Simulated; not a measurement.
One change: `O[SiH2]C[SiH2]F` becomes `COC[SiH2]F`.

PBE0-D4/def2-TZVP geometries, multiplicity 1. Each molecule was computed in one conformer, which needn't be the lowest.

```json
{"property": "size of the dipole moment (ωB97M-V/def2-TZVPP) / D", "`O[SiH2]C[SiH2]F`": "2.20"}
{"property": "size of the dipole moment (PBE/def2-TZVPP) / D", "`O[SiH2]C[SiH2]F`": "2.18"}
{"property": "HOMO–LUMO gap (PBE0/def2-TZVPP) / eV", "`O[SiH2]C[SiH2]F`": "8.47"}
{"property": "HOMO energy (B3LYP/def2-TZVPP) / eV", "`O[SiH2]C[SiH2]F`": "-8.27"}
{"property": "HOMO–LUMO gap (B3LYP/def2-TZVPP) / eV", "`O[SiH2]C[SiH2]F`": "8.00"}
{"property": "LUMO energy (ωB97M-V/def2-TZVPP) / eV", "`O[SiH2]C[SiH2]F`": "1.62"}
```

(1) Give the same properties after the change, and the shifts. (Estimate.)

Results:

(1) The calculation gave: 
| property | `COC[SiH2]F` | shift |
| --- | --- | --- |
| size of the dipole moment (ωB97M-V/def2-TZVPP) / D | 2.33 | 0.13 |
| size of the dipole moment (PBE/def2-TZVPP) / D | 2.19 | 0.01 |
| HOMO–LUMO gap (PBE0/def2-TZVPP) / eV | 7.54 | -0.93 |
| HOMO energy (B3LYP/def2-TZVPP) / eV | -7.03 | 1.24 |
| HOMO–LUMO gap (B3LYP/def2-TZVPP) / eV | 7.07 | -0.93 |
| LUMO energy (ωB97M-V/def2-TZVPP) / eV | 1.96 | 0.34 |

With PBE0 the HOMO rises by 1.24 eV and the LUMO rises by 0.31 eV, so the gap narrows by about 0.93 eV. PBE moves the HOMO by 1.31 eV and ωB97M-V by 1.16 eV. Dipoles are sizes alone; their direction can turn.

Positive LUMOs are unbound, so they and the gaps depend on the basis.

B3LYP here is the variant with VWN-RPA as its local correlation; programs differ in this.

Wall-clock times of runs on species here (12 atoms): PBE0-D4/def2-TZVPP single point (2 runs), 1.9 to 3.5 s each; wB97M-V/def2-TZVPP single point (2 runs), 6.5 to 13 s each; PBE0-D4/def2-TZVP relaxation (2 runs), 19 to 56 s each. They ran on 4 threads of Arm Neoverse V1 or Intel Xeon Platinum 8559C. The hosts were shared with other jobs. The program was a development build.
